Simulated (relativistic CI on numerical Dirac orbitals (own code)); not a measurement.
Radial Dirac CI calculation of Cl9+.

Command:

```sh
python run_levels.py task.json out
```

Input:

```
atom Cl  Z=17  charge=9  electrons=8
nucleus A=35  rms_radius_fm=3.3654
hamiltonian dirac-coulomb  breit=on  qed=on  c_scale=1
orbitals kli  potential=per-configuration
slater_scale 1
correlation none
mixing on
grid step=0.0125 r_max=9.5
scf mixing=0.7 start=green max_iterations=150 tolerance=2e-08 node_fill=0.05
configurations
  [He] 2s2 2p4
  [He] 2s 2p5
end
```

Output:

```
SCF 1: [He] 2s2 2p4
 iter      energy (Ha)   residual   last orbital (Ha)
    1      -414.070184   1.74e+00    -24.90376
    2      -418.436855   3.40e-01    -18.52572
    3      -418.608655   1.30e-02    -17.01754
    4      -418.609187   2.90e-03    -17.03036
    5      -418.609182   1.15e-05    -17.01693
    6      -418.609183   5.00e-06    -17.01699
    7      -418.609183   1.25e-07    -17.01697
    8      -418.609183   1.79e-09    -17.01697
SCF 2: [He] 2s 2p5
 iter      energy (Ha)   residual   last orbital (Ha)
    1      -411.191434   1.80e+00    -24.90376
    2      -416.091883   3.39e-01    -18.26047
    3      -416.270539   1.34e-02    -16.75495
    4      -416.271141   3.32e-03    -16.76619
    5      -416.271138   7.43e-05    -16.75128
    6      -416.271138   5.38e-06    -16.75115
    7      -416.271138   3.66e-07    -16.75113
    8      -416.271138   3.60e-09    -16.75113
orbital energies (Ha): 1s -112.7044  2s -19.0510  2p1/2 -17.0906  2p3/2 -17.0170
configuration averages (Ha): Dirac-Coulomb, Breit, QED
  2s2 2p4                       -418.609183    0.095967    0.071439
  2s 2p5                        -416.271138    0.096825    0.068314
levels: no., configuration, term, J, E (cm-1), weight
   1 2s2 2p4                3P   2                0.0  0.99
   2 2s2 2p4                3P   1            10788.0  1.00
   3 2s2 2p4                3P   0            14298.5  0.99
   4 2s2 2p4                1D   2            66873.7  0.99
   5 2s2 2p4                1S   0           159014.4  0.99
   6 2s 2p5                 3P*  2           495426.2  1.00
   7 2s 2p5                 3P*  1           504810.5  1.00
   8 2s 2p5                 3P*  0           510041.0  1.00
   9 2s 2p5                 1P*  1           694019.8  1.00
lowest total energy -418.605821 Ha
end: converged
```

Against the reference input this run has: SCF mixing 0.7. The reference run ends at -418.605821 Ha with Breit and QED terms. The change (SCF mixing 0.7) leaves the energy and the levels as they were.
